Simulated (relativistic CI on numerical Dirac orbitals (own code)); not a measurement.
## Charge states of americium

Method of calculation: Dirac-Coulomb-Breit CI, orbitals from a KLI potential per configuration, model QED (radiative potential, 1s self-energy scaled to tabulated hydrogen-like ionisation energies), valence Slater integrals scaled by 0.9 (own radial code, finite nucleus).

Each species is treated in one configuration, given outside its closed core. Radial values are for the open shell of highest l, unscaled and averaged over j; ζ includes the Breit term. Labels give the leading LS character, summed over repeated terms.

```tsv
Ion	Configuration	Its lowest level	LS weight (%)	g_J	g√(J(J+1))	⟨r⟩ (bohr)	⟨r²⟩ (bohr²)	Next level	E (cm⁻¹)
Am49+	4d¹⁰	¹S0	100		0.00				
Am50+	4d⁹	²D5/2	100	1.192	3.53	0.3022	0.1046	²D3/2	521650
Am51+	4d⁸	³F4	84	1.203	5.38	0.3005	0.1034	J = 2 (mixed)	36977
Am52+	4d⁷	⁴F9/2	54	1.209	6.01	0.2989	0.1023	J = 3/2 (mixed)	53501
Am53+	4d⁶	?	?	?	?	?	?	?	?
Am54+	4d⁵	J = 5/2 (mixed)	28	1.235	3.65	0.2957	0.1001	J = 5/2 (mixed)	486160
Am55+	4d⁴	³P0	61		0.00	0.2941	0.09905	⁵D1	512540
Am56+	4d³	J = 3/2 (mixed)	42	0.753	1.46	0.2925	0.098	⁴F5/2	521660
Am57+	4d²	³F2	71	0.774	1.90	0.2909	0.09696	³P0	98382
Am58+	4d	²D3/2	100	0.790	1.53	0.2894	0.09595	²D5/2	577910
Am59+	3d¹⁰4s²4p⁶	¹S0	100		0.00				
Am60+	3d¹⁰4s²4p⁵	²P°3/2	100	1.324	2.56	0.2879	0.0943	²P°1/2	2.9323e+06
Am61+	3d¹⁰4s²4p⁴	³P2	68	1.329	3.26	0.2868	0.09354	¹S0	99166
Am62+	3d¹⁰4s²4p³	J = 3/2 (mixed)	49	1.335	2.59	0.2856	0.09279	⁴S°3/2	2.9142e+06
Am63+	3d¹⁰4s²4p²	³P0	68		0.00	0.2844	0.09206	³P1	2.9534e+06
Am64+	3d¹⁰4s²4p	²P°1/2	100	0.652	0.56	0.2833	0.09133	²P°3/2	3.0466e+06
Am65+	3d¹⁰4s²	¹S0	100		0.00				
Am66+	3d¹⁰4s	²S1/2	100	1.988	1.72	0.2705	0.08264		
Am67+	3d¹⁰	¹S0	100		0.00				
Am68+	3d⁹	²D5/2	100	1.180	3.49	0.1275	0.01887	²D3/2	1.7792e+06
Am69+	3d⁸	³F4	83	1.188	5.31	0.1268	0.01864	J = 2 (mixed)	99908
Am70+	3d⁷	⁴F9/2	52	1.192	5.93	0.1261	0.01842	J = 3/2 (mixed)	146700
Am71+	3d⁶	J = 4 (mixed)	43	1.197	5.35	0.1253	0.0182	J = 2 (mixed)	95457
Am72+	3d⁵	J = 5/2 (mixed)	29	1.207	3.57	0.1246	0.01799	J = 5/2 (mixed)	1.7341e+06
```

(1) Fill in the row of Am53+.

Results:

(1) Its lowest level J = 4 (mixed); LS weight (%) 42; g_J 1.218; g√(J(J+1)) 5.45; ⟨r⟩ (bohr) 0.2973; ⟨r²⟩ (bohr²) 0.1012; Next level J = 2 (mixed); E (cm⁻¹) 34228.

Run times: 24 timed runs behind this took 0.07 to 0.12 s of wall time each (median 0.098 s), on one thread (processor not recorded).
